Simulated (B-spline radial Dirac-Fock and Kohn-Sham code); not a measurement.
Level of theory: relativistic Hartree-Fock (Dirac-Fock) wave functions, averaged over the configuration; a radial atomic solver.

Question: This computed X-ray form factor belongs to an atom or ion in its tabulated ground configuration. Which?

| sin θ/λ (Å⁻¹) | f₀ |
| --- | --- |
| 0.35 | 24.772 |
| 0.45 | 24.625 |
| 0.6 | 24.338 |
| 1.4 | 21.679 |
| 1.6 | 20.790 |
| 2 | 18.866 |
| 2.5 | 16.367 |
| 3.5 | 11.868 |
| 4 | 10.108 |

Answer: Db⁸⁰⁺, with 25 electrons in [Ar] 3d7. f₀ tends to the number of electrons as s goes to zero, which the first rows give only roughly, and the rate of fall reflects the nuclear charge, 105.

Question: This computed X-ray form factor belongs to an atom or ion in its tabulated ground configuration. Which?

| sin θ/λ (Å⁻¹) | f₀ |
| --- | --- |
| 0.05 | 46.836 |
| 0.12 | 46.069 |
| 0.18 | 44.948 |
| 0.41 | 37.876 |
| 0.77 | 25.655 |
| 1.17 | 18.188 |
| 1.45 | 15.507 |
| 1.79 | 12.925 |
| 2.72 | 7.401 |

Answer: Eu¹⁶⁺, with 47 electrons in [Kr] 4d10 4f1. f₀ tends to the number of electrons as s goes to zero, which the first rows give only roughly, and the rate of fall reflects the nuclear charge, 63.

Question: This computed X-ray form factor belongs to an atom or ion in its tabulated ground configuration. Which?

```
sin θ/λ (Å⁻¹)      f₀
         0.25  16.708
         0.35  16.435
          0.6  15.424
          0.7  14.916
          0.8  14.365
          1.2  11.973
          1.8   8.820
            3   5.722
          3.5   5.032
```

Answer: Ba³⁹⁺, with 17 electrons in [Ne] 3s2 3p5. f₀ tends to the number of electrons as s goes to zero, which the first rows give only roughly, and the rate of fall reflects the nuclear charge, 56.

Question: This computed X-ray form factor belongs to an atom or ion in its tabulated ground configuration. Which?

| sin θ/λ (Å⁻¹) | f₀ |
| --- | --- |
| 0.15 | 2.000 |
| 0.2 | 2.000 |
| 0.25 | 2.000 |
| 0.3 | 2.000 |
| 0.4 | 2.000 |
| 0.9 | 1.998 |
| 2 | 1.990 |
| 4 | 1.961 |
| 6 | 1.914 |

Answer: Sg¹⁰⁴⁺, with 2 electrons in 1s2. f₀ tends to the number of electrons as s goes to zero, which the first rows give only roughly, and the rate of fall reflects the nuclear charge, 106.
